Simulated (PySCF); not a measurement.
# Dipole response of Rn⁵⁹⁺ (radon, charge +59)

[Ar] 3d9, 2D determinant. Computed with PySCF 2.14 in an even-tempered Gaussian basis (16 s from 16 bohr⁻², ratio 2.5; 10 p from 20 bohr⁻², ratio 2.5; 7 d from 20 bohr⁻², ratio 2.5; 4 f from 84 bohr⁻², ratio 2.7; 3 g from 130 bohr⁻², ratio 2.7), with no relativity, point nucleus. Coupled (time-dependent) response in atomic units; α is the mean over directions.

```
method  mean α (bohr³)                   α xx, yy, zz  C₆ (like pair)      S(−4)
   UHF        0.001011  0.001160, 0.001160, 0.0007140       7.357e-05  1.200e-06
  PBE0        0.001019  0.001170, 0.001170, 0.0007174       7.383e-05  1.301e-06
```

S(−4) is the Cauchy moment in α(ω) = α(0) + S(−4) ω² + …

Spin-orbit coupling is absent.

α(iu) at UHF:

| u (hartree) | α(iu) (bohr³) |
| --- | --- |
| 0 | 0.001011 |
| 10.0 | 0.0009234 |
| 20.0 | 0.0008138 |
| 40.0 | 0.0007041 |
| 60.0 | 0.0006371 |
| 80.0 | 0.0005768 |
| 100 | 0.0005193 |
| 150 | 0.0003934 |
| 200 | 0.0002981 |
| 300 | 0.0001801 |
| 500 | 8.224e-05 |

A single London oscillator, α(iu) = α/(1 + u²/ω²), gives C₆ = (3/4) ω α². Matching the computed C₆ needs ω = 4 × 7.357e-05 / (3 × 0.001011²) = 96.0 hartree.

For an ion, C₆ is the dispersion term alone; charge-induced terms of lower order in 1/R come first.

The components differ because the open shell of this determinant is not spherical; for a pure term their mean is the scalar polarisability.

A non-relativistic calculation at this Z misses sizeable relativistic shifts. Spin-orbit coupling, absent here, splits the open shell strongly.
